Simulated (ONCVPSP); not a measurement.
Before and after: ONCV potential for Cm

ONCVPSP 4.0.1 input, shortened (lines: element, Z, core and valence counts, functional; n l f; lmax; l rc ep ncon nbas qcut; lloc lpopt rc5 dvloc0; l nproj debl; icmod fcfact rcfact), PBE, scalar-relativistic:

```
  Cm 96.00   13    5        4      upf
    1    0    2.00
    2    0    2.00
    2    1    6.00
    3    0    2.00
    3    1    6.00
    3    2   10.00
    4    0    2.00
    4    1    6.00
    4    2   10.00
    4    3   14.00
    5    0    2.00
    5    1    6.00
    5    2   10.00
    5    3    7.00
    6    0    2.00
    6    1    6.00
    6    2    1.00
    7    0    0.50
    3
    0    2.05    0.00    4    8    4.80
    1    2.70    0.00    3    6    5.10
    2    3.10    0.00    3    7    4.90
    3    1.70    0.00    3    7   11.60
    4    5    1.15    3.00
    0    2    0.80
    1    2    3.20
    2    3    3.50
    3    2    0.80
    3    6.00    1.55
```

Change: all radii but the core radius scaled by about 1.15 (s 2.34, p 3.10, d 3.56, f 1.94 bohr); local potential polynomial inside 1.32 bohr (lpopt 5, dvloc0 3 Ha). In the p channel the program set the typed energies aside and used -1.322, 0.050 Ha.

Cutoffs: the cutoffs (Ha) at which the residual kinetic energy of the hardest occupied pseudo-wave falls to 1 and 0.1 mHa per electron; they do not see the model core or the augmentation charge, which bear on the density cutoff. Errors are all-electron minus pseudo energies relative to the spin-unpolarised reference configuration.

**Question.** How do hardness, ghosts and transferability respond?

**Answer.** The potential gets softer (47 Ha and 53 Ha → 41 Ha and 46 Ha); both files keep a bound ghost (s); the lowest positive-energy flag moves from p at 28.6 eV to p at 56.2 eV; the number of tests with a reliable result goes from 4 to 2. A larger radius leaves more room for a smooth pseudo-wave, so fewer plane waves are needed.

| quantity | base | changed |
| --- | --- | --- |
| cutoff, loose | 47 Ha | 41 Ha |
| cutoff, tight | 53 Ha | 46 Ha |
| loose cutoff by channel | s 10 Ha, p 5.8 Ha, d 6.1 Ha, f 47 Ha | s 8.6 Ha, p 6.2 Ha, d 5.9 Ha, f 41 Ha |
| bound ghosts | s | s |
| GHOST(+) flags under 300 eV | p at 28.6 eV, d at 214.8 eV | p at 56.2 eV, d at 239.1 eV |
| tests with a reliable result | 4 of 4 | 2 of 4 |
| error for 5f7 6s2 6p6 6d1 7s0, meV [ΔE 7.17 eV] | -4.5 | -4.4 |
| error for 5f6 6s2 6p6 6d2 7s2, meV [ΔE -6.51 eV] | +96 | +144 |
| rms error of d²Exc/dni dnj with the model core, mHa | 2.39 | 2.57 |

 A true bound ghost makes a file unfit for plane-wave use even where its test errors are small: the radial tests pick states by their node count and pass the ghost by.

Run times: of two timed runs behind this, the shorter needed 6.7 s of wall time and the longer 7.2 s, on one thread (processor not recorded).
